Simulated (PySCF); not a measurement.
## Telling isomers of C8H8F2O apart by NMR

Theoretical values (PySCF): GFN2-xTB structure, PBE0/pcSseg-1 with gauge-including orbitals. Single conformer, one averaged value for each set of equivalent atoms, no solvent model, no relativistic terms.

Chemical shifts δ = σref − σ; TMS for $^{1}$H (σref 31.72), $^{13}$C (σref 186.93), all at this level. Splittings of carbon signals by F and P are missing where no couplings were computed. Where no couplings were computed, multiplicities follow the n + 1 count of equivalent neighbours, and m marks all less simple cases (inequivalent or close neighbours, rings, F or P nearby). Shifts are as computed. Against solution values, carbons near 30 ppm lie about +3 ppm off and those near 130 ppm about +5 ppm. Of 1211 compounds with measured shifts, 218 miss one by over three times the rms of a fit or turn the order of signals round; such compounds aren't used in these exercises.

(1) Tabulate the signals of `C=C1C=C(COC)C(F)=C1F`, `C=C(C)[C@@]1(F)CC(=O)C=C1F` and their relative energies.

(2) What is the quickest way to tell C=C1C=C(COC)C(F)=C1F from C=C(C)[C@@]1(F)CC(=O)C=C1F?

## Answers

(1) 
| SMILES | carbon types | δC | δH | E rel. (kcal/mol) |
| --- | --- | --- | --- | --- |
| C=C1C=C(COC)C(F)=C1F | 4×C 1×CH 2×CH2 1×CH3 | 153.1, 146.8, 145.2, 144.0, 130.3, 111.3, 72.9, 61.7 | 6.40 (m, 1H), 6.06 (m, 1H), 5.76 (m, 1H), 4.40 (s, 2H), 3.68 (s, 3H) | 31.2 |
| C=C(C)[C@@]1(F)CC(=O)C=C1F | 4×C 1×CH 2×CH2 1×CH3 | 199.3, 199.2, 149.0, 122.8, 120.1, 102.0, 55.2, 22.0 | 5.87 (m, 1H), 5.85 (m, 1H), 5.64 (m, 1H), 3.22 (m, 1H), 2.53 (m, 1H), 1.71 (s, 3H) | 0.0 |

Energies are electronic energies at PBE0/pcSseg-1 on these geometries, without zero-point or thermal terms, each for the one conformer computed, which needn't be the lowest.

(2) Both give the same number of carbon signals, with the same numbers of each carbon type, so the positions decide. The first has a methyl carbon bonded to O (CH3) at 61.7 ppm, the second a ketone carbonyl carbon (C) at 199.3 ppm. Their most deshielded carbons lie at 153.1 and 199.3 ppm. In the proton spectra the most deshielded non-exchanging signals are 6.40 (m, 1H) and 5.87 (m, 1H).

Of two timed runs behind this (PBE0/pcSseg-1 NMR shielding; inputs of 19 atoms), the shorter took 58 s of wall time and the longer 77 s, on one thread of Intel Xeon Platinum 8375C (where recorded). Some hosts were shared, so the times are rough.
